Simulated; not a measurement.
Results of a calculation; reference values are marked as such.
Neutral bismuth, 83 electrons, occupied as [Hg] 6p3. Code: a radial shooting solver on a logarithmic mesh with Libxc functionals. Model: non-relativistic Kohn-Sham, PBE, spin-polarised, spherical densities, point nucleus; open shells are filled with parallel spins first (spin-orbit coupling, left out, can overturn this in heavy ions); relativity is left out, which matters for an element this heavy.

Normalised radial functions P(r) = r R(r), r in bohr:

| r | 6p up | 6p down |
|---|---|---|
| 0.002862 | 0.0026 | 0.0026 |
| 0.003332 | 0.0035 | 0.0035 |
| 0.00391 | 0.0047 | 0.0047 |
| 0.004552 | 0.0062 | 0.0062 |
| 0.005299 | 0.0081 | 0.0081 |
| 0.006219 | 0.0107 | 0.0107 |
| 0.007239 | 0.0139 | 0.0139 |
| 0.008428 | 0.0180 | 0.0179 |
| 0.00989 | 0.0232 | 0.0231 |
| 0.01151 | 0.0293 | 0.0292 |
| 0.01351 | 0.0370 | 0.0369 |
| 0.01573 | 0.0455 | 0.0453 |
| 0.01831 | 0.0549 | 0.0547 |
| 0.02149 | 0.0653 | 0.0651 |
| 0.02502 | 0.0751 | 0.0748 |
| 0.02936 | 0.0838 | 0.0835 |
| 0.03418 | 0.0889 | 0.0886 |
| 0.03979 | 0.0889 | 0.0887 |
| 0.04669 | 0.0811 | 0.0809 |
| 0.05436 | 0.0642 | 0.0640 |
| 0.06328 | 0.0370 | 0.0369 |
| 0.07426 | -0.0017 | -0.0017 |
| 0.08645 | -0.0444 | -0.0443 |
| 0.1014 | -0.0879 | -0.0876 |
| 0.1181 | -0.1178 | -0.1175 |
| 0.1375 | -0.1259 | -0.1255 |
| 0.1613 | -0.1019 | -0.1016 |
| 0.1878 | -0.0468 | -0.0466 |
| 0.2187 | 0.0307 | 0.0307 |
| 0.2566 | 0.1151 | 0.1148 |
| 0.2987 | 0.1710 | 0.1704 |
| 0.3506 | 0.1777 | 0.1770 |
| 0.4081 | 0.1231 | 0.1225 |
| 0.4751 | 0.0178 | 0.0173 |
| 0.5575 | -0.1177 | -0.1178 |
| 0.6491 | -0.2293 | -0.2288 |
| 0.7617 | -0.2873 | -0.2859 |
| 0.8867 | -0.2619 | -0.2595 |
| 1.032 | -0.1568 | -0.1534 |
| 1.211 | 0.0174 | 0.0216 |
| 1.41 | 0.2083 | 0.2122 |
| 1.642 | 0.3887 | 0.3902 |
| 1.927 | 0.5373 | 0.5331 |
| 2.243 | 0.6218 | 0.6101 |
| 2.632 | 0.6429 | 0.6258 |
| 3.064 | 0.6017 | 0.5865 |
| 3.567 | 0.5144 | 0.5090 |
| 4.186 | 0.3961 | 0.4045 |
| 4.873 | 0.2826 | 0.3002 |
| 5.673 | 0.1852 | 0.2051 |
| 6.658 | 0.1073 | 0.1250 |
| 7.751 | 0.0569 | 0.0710 |
| 9.096 | 0.0253 | 0.0351 |
| 10.59 | 0.0101 | 0.0160 |

6p up: eigenvalue -5.339 eV, 4 radial nodes at r = 0.0738, 0.207, 0.486, 1.19 bohr, <r> = 3.07 bohr, 90 % of the charge inside 4.59 bohr. 6p down (empty): eigenvalue -3.569 eV, 4 radial nodes at r = 0.0738, 0.207, 0.485, 1.19 bohr, <r> = 3.15 bohr, 90 % of the charge inside 4.79 bohr.

Cost: the run behind this took 0.47 s (wall time) on one thread (processor not recorded).
